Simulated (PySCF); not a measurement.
Species: CH₁₂Si₄.
Cartesian coordinates in Å at the PBE0-D3(BJ)/def2-SVP level; atoms count from 1:
```xyz
17
CH12Si4 angstrom
Si     1.8446    0.9125    1.3719
C      1.7187   -0.8051    0.6146
Si     0.2173   -1.0742   -0.4979
Si    -1.7843   -0.4542    0.5752
Si    -2.2045    1.8426    0.3375
H      3.1599    1.1062    2.0566
H      1.6945    1.9633    0.3181
H      0.7530    1.0977    2.3773
H      1.6811   -1.5432    1.4342
H      2.6294   -1.0188    0.0293
H      0.3554   -0.2455   -1.7382
H      0.1322   -2.5103   -0.9155
H     -1.7319   -0.8290    2.0254
H     -2.9270   -1.1933   -0.0528
H     -2.1888    2.1880   -1.1182
H     -3.5453    2.1967    0.8986
H     -1.1620    2.6579    1.0311
```

Level: PBE0/def2-SVPD in PySCF, non-relativistic, on one gas-phase PBE0-D3(BJ)/def2-SVP geometry that isn't relaxed in the solvent. The solvent is an IEF-PCM continuum (van der Waals radii × 1.2), and excitations are vertical TDDFT with non-equilibrium linear response and a frozen core. Only the electrostatic response of the medium enters.

Gas-phase singlets (H = HOMO, L = LUMO):

```
state  E (eV)  λ (nm)      f  leading configuration
   S1   6.256     198  0.025                H→L 89%
   S2   6.715     185  0.138              H→L+1 83%
   S3   6.965     178  0.013              H-1→L 67%
   S4   7.010     177  0.011              H→L+3 58%
   S5   7.065     175  0.087              H→L+2 86%
```

Q: Give the list for methanol (ε = 32.61), n² = 1.77.

A: 
```csv
state,E (eV),λ (nm),f,leading configuration,change by rank (eV)
S1,6.255,198,0.049,H→L 89%,-0.001
S2,6.685,185,0.207,H→L+1 85%,-0.030
S3,6.959,178,0.026,H→L+3 60%,-0.006
S4,7.006,177,0.024,H-1→L 46%,-0.004
S5,7.028,176,0.124,H→L+2 82%,-0.037
```

Q: How do the frontier levels move from gas to methanol?

A: 
| orbital | gas (eV) | solvent (eV) | change (eV) | Löwdin shares, gas | Löwdin shares, solvent |
| --- | --- | --- | --- | --- | --- |
| LUMO+2 | 0.30 | 0.39 | +0.09 | Si4 20 %, Si5 18 %, Si3 12 %, H13 8 % | Si5 22 %, Si4 19 %, Si3 11 %, H14 7 % |
| LUMO+1 | -0.06 | 0.08 | +0.14 | Si3 22 %, Si4 21 %, Si5 13 %, H16 6 % | Si4 22 %, Si3 20 %, Si5 14 %, H16 6 % |
| LUMO | -0.42 | -0.29 | +0.13 | Si3 19 %, Si4 18 %, Si5 12 %, Si1 10 % | Si4 19 %, Si3 18 %, Si5 13 %, Si1 9 % |
| HOMO | -7.82 | -7.70 | +0.12 | Si4 32 %, Si3 22 %, Si5 18 %, H12 6 % | Si4 32 %, Si3 23 %, Si5 18 %, C2 6 % |
| HOMO-1 | -8.51 | -8.41 | +0.10 | Si4 31 %, Si5 17 %, Si3 12 %, H14 10 % | Si4 30 %, Si5 18 %, Si3 12 %, H14 10 % |
| HOMO-2 | -8.83 | -8.66 | +0.17 | C2 28 %, Si1 17 %, Si3 17 %, H6 13 % | C2 29 %, Si3 17 %, Si1 17 %, H6 11 % |
| HOMO-3 | -9.24 | -9.08 | +0.16 | C2 17 %, Si1 15 %, Si3 12 %, H11 10 % | C2 19 %, Si1 16 %, Si3 13 %, H11 10 % |

The HOMO–LUMO gap goes from 7.40 to 7.41 eV.

Cost: of two timed runs behind this (TDDFT PBE0/def2-SVPD; inputs of 17 atoms), the shorter took 64 s of wall time and the longer 8.7 min, on one thread of Intel Xeon at 2.5 GHz. The hosts were shared with other jobs.
